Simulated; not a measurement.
Reactions of CH8BFSi2 (`FC([SiH3])B[SiH3]`).

Isolated molecules relaxed with PBE0-D4/def2-TZVP; ΔE leaves out vibrations. CBS: MP2 limit from def2 TZ/QZ plus the TZ coupled-cluster correction, frozen cores. This one scheme is used for every species. Elements past krypton have def2 core potentials. For Ga, Ge, Se, Sn outer-core shells are correlated without core-valence functions, which leaves a few kJ/mol of doubt a bond. Scalar relativity is left out up to krypton. Each species was taken in one conformer, which may not be the lowest.

Task: Order these by ΔE at CCSD(T)/CBS, lowest first. (An estimate is asked.)
A. `FC([SiH3])B[SiH3]` + `[CH3][GeH]([F])[Cl]` → `[CH3][Ge]([F])([SiH3])[Cl]` + `BC(F)[SiH3]`
B. `FC([SiH3])B[SiH3]` + `BO` → `BOB[SiH3]` + `FC[SiH3]`
C. `FC([SiH3])B[SiH3]` + CH₃NH₂ → `CNB[SiH3]` + `FC[SiH3]`
D. `FC([SiH3])B[SiH3]` + `O=C(O)[SeH]` → `O=C([SeH])O[SiH3]` + `BC(F)[SiH3]`
E. `FC([SiH3])B[SiH3]` + `[CH3][SnH3]` → `[SiH3]B[CH2][SnH3]` + `FC[SiH3]`
F. `FC([SiH3])B[SiH3]` + `[OH][Ga]([OH])[SH]` → `[OH][Ga]([SH])[O][SiH3]` + `BC(F)[SiH3]`

Result: C (-139.1 kJ/mol), F (-112.8 kJ/mol), D (-93.6 kJ/mol), B (-79.4 kJ/mol), A (-30.9 kJ/mol), E (-22.2 kJ/mol).

Largest T1 diagnostic: 0.014, for `FC([SiH3])B[SiH3]`.

Wall times of runs on species here: PBE0-D4/def2-TZVP vibrational analysis (12 runs), 13 s to 3.9 min each. They ran on 2 to 4 threads of various AMD EPYC, Arm Neoverse and Intel Xeon processors (where recorded), plus one NVIDIA H100 GPU for one of the runs. Some shared hosts and GPUs; development build.
